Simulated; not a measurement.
CH7ClN2Zr (`[CH3][Zr]([NH2])([NH2])[Cl]`). The species carries charge 0 and has multiplicity 1. Zr takes the def2 core potential.

```tsv
atom	x (Å)	y (Å)	z (Å)
C1	-1.784	-0.149	-0.370
Zr2	0.410	0.190	-0.425
N3	0.859	1.573	0.977
N4	1.203	-1.572	0.166
Cl5	1.046	0.755	-2.645
H6	-2.140	-0.313	0.655
H7	-2.313	0.721	-0.777
H8	-2.079	-1.025	-0.959
H9	1.562	2.298	0.923
H10	0.334	1.693	1.834
H11	1.719	-1.757	1.015
H12	1.184	-2.415	-0.394
```

List the harmonic frequencies (cm⁻¹, unscaled) at PBE0-D4/def2-TZVP. (Estimate.)

The program gave: 95, 103, 109, 120, 143, 156, 180, 273, 370, 427, 458, 475, 480, 504, 514, 536, 653, 658, 1168, 1414, 1417, 1533, 1538, 3011, 3095, 3101, 3547, 3554, 3642, 3651.

Is this a minimum?

Yes, all 30 modes are real.

Give the ideal-gas thermochemistry at 298.15 K and 1 bar (rigid rotor, harmonic oscillator; point group C1, symmetry number 1).

Zero-point energy 220.9 kJ/mol; H(298) − E = 250.5 kJ/mol; entropy 414.7 J/(mol·K), of which translation 173.2, rotation 118.3, vibration 123.2; G(298) − E = 126.9 kJ/mol. Modes under 100 cm⁻¹ are hindered rotations or soft bends, so the harmonic entropy is rough.

Wall-clock times of runs on this molecule (12 atoms): PBE0-D4/def2-TZVP relaxation, 39 s; PBE0-D4/def2-TZVP vibrational analysis, 70 s. They ran on one NVIDIA H100 GPU, with 2 threads of AMD EPYC 7R13. The hosts and some GPUs were shared, and the program was a development build.
